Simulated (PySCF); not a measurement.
A calculated (PBE0, PySCF 2.14, aug-cc-pwCVTZ-DK3 with one added diffuse shell each of s, d, f type, scalar relativity by spin-free X2C-1e) atom or ion has these occupied shells.

```tsv
shell	electrons	orbital energy (eV)	rms radius, mean of both spins (bohr)
1s α	1	-95644.2	0.0172
1s β	1	-95644.2	0.0172
2s α	1	-17380.9	0.0694
2s β	1	-17380.9	0.0694
2p α	3	-14876.2	0.0644
2p β	3	-14876.2	0.0644
3s α	1	-4261.9	0.177
3s β	1	-4261.9	0.177
3p α	3	-3544.3	0.181
3p β	3	-3544.3	0.181
3d α	5	-2804.4	0.165
3d β	5	-2804.4	0.165
4s α	1	-1014.5	0.386
4s β	1	-1014.5	0.386
4p α	3	-776.82	0.413
4p β	3	-776.78	0.413
4d α	5	-500.09	0.436
4d β	5	-500.07	0.436
4f α	7	-201.98	0.455
4f β	7	-201.95	0.455
5s α	1	-192.63	0.837
5s β	1	-192.54	0.837
5p α	3	-123.01	0.948
5p β	3	-122.93	0.948
5d α	5	-42.313	1.20
5d β	5	-42.177	1.20
6s α	1	-21.490	2.10
6s β	1	-20.526	2.10
6p α	3	-8.129	2.80
6p β	2	-7.435	2.80
```

Name the element and its charge.

At (astatine, neutral), in [Xe] 4f14 5d10 6s2 6p5, 2P determinant.

The PySCF run behind this took 5.5 s of wall time on one thread of Intel Xeon 6975P-C. The host was shared with other jobs, which can slow a run. Work shared with other runs, such as the integrals, isn't counted.
